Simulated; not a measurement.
Reactions of C2H7FOSi (`FCOC[SiH3]`).

Computed with an electronic-structure code on PBE0-D4/def2-TZVP structures; ΔE is electronic, products minus reactants. CCSD(T)/CBS is the MP2 limit (def2-TZVPP, def2-QZVPP) plus CCSD(T) − MP2 in def2-TZVPP, frozen cores. This one scheme is used for every species. Functionals use def2-TZVPP. Elements past krypton have def2 core potentials. For As, Ge, In, Sn outer-core shells are correlated without core-valence functions, which leaves a few kJ/mol of doubt a bond. Scalar relativity is left out up to krypton. Each species was taken in one conformer, which may not be the lowest. Close contacts that the SMILES don't draw, and that count in the energies: H···Al 1.90 Å in `C[Si]1([SiH3])[BH][AlH]1`.

```json
{"reaction": "`FCOC[SiH3]` + `SSS` → `[SiH3]CSSS` + `OCF`", "MP2/CBS(def2) (kJ/mol)": "-77", "B2PLYP (kJ/mol)": "-58"}
{"reaction": "`FCOC[SiH3]` + `C[CH]1[NH][AlH]1` → `[SiH3][CH]1[NH][AlH]1` + `CCOCF`", "MP2/CBS(def2) (kJ/mol)": "-38", "B2PLYP (kJ/mol)": "-35"}
{"reaction": "`FCOC[SiH3]` + `[OH][GeH]` → `[SiH3][O][GeH]` + `COCF`", "MP2/CBS(def2) (kJ/mol)": "-117", "B2PLYP (kJ/mol)": "-118"}
{"reaction": "`FCOC[SiH3]` + H₂O → `O[SiH3]` + `COCF`", "MP2/CBS(def2) (kJ/mol)": "-107", "B2PLYP (kJ/mol)": "-113"}
{"reaction": "`FCOC[SiH3]` + `CCl` → `FCOCCCl` + SiH₄", "MP2/CBS(def2) (kJ/mol)": "3", "B2PLYP (kJ/mol)": "3"}
{"reaction": "`FCOC[SiH3]` + `[OH][SnH3]` → `[SiH3]C[O][SnH3]` + `OCF`", "MP2/CBS(def2) (kJ/mol)": "6", "B2PLYP (kJ/mol)": "8"}
{"reaction": "`FCOC[SiH3]` + `O[SiH](O)[SiH3]` → `O[SiH]([SiH3])O[SiH3]` + `COCF`", "MP2/CBS(def2) (kJ/mol)": "-126", "B2PLYP (kJ/mol)": "-125"}
{"reaction": "`FCOC[SiH3]` + `C[SiH]1[BH][AlH]1` → `C[Si]1([SiH3])[BH][AlH]1` + `COCF`", "MP2/CBS(def2) (kJ/mol)": "-75", "B2PLYP (kJ/mol)": "-70"}
{"reaction": "`FCOC[SiH3]` + `[OH][In]([OH])[Cl]` → `[OH][In]([Cl])[O][SiH3]` + `COCF`", "MP2/CBS(def2) (kJ/mol)": "-125", "B2PLYP (kJ/mol)": "-123"}
{"reaction": "`FCOC[SiH3]` + `CO[AsH2]` → `CO[AsH][SiH3]` + `COCF`", "MP2/CBS(def2) (kJ/mol)": "-40", "B2PLYP (kJ/mol)": "-38"}
```

Q: Give the CCSD(T)/CBS values in the same order. (An estimate is asked.)

A: The calculation gave: -65, -36, -114, -103, 3, 7, -123, -75, -122, -38 kJ/mol.

Largest T1 diagnostic: 0.016, for `[OH][In]([OH])[Cl]`.

Wall-clock times of runs on species here (3 to 13 atoms): PBE0-D4/def2-TZVPP single point (25 runs), 0.2 to 10 s each on 2 to 4 threads; PBE0-D4/def2-TZVP relaxation (25 runs), 0.8 s to 3.7 min each on 2 to 4 threads, plus one NVIDIA H100 GPU for 2 of the runs; CCSD(T)/def2-QZVPP single point (7 runs), 1.4 s to 1.9 min each on 2 to 4 threads, plus one NVIDIA H100 GPU for 3 of the runs; PBE0-D4/def2-TZVP vibrational analysis (21 runs), 0.8 s to 13 min each on 2 to 4 threads, plus one NVIDIA H100 GPU for 2 of the runs. They ran on various AMD EPYC, Arm Neoverse and Intel Xeon processors (where recorded). Some hosts and some GPUs were shared, so the times are rough. The program was a development build.
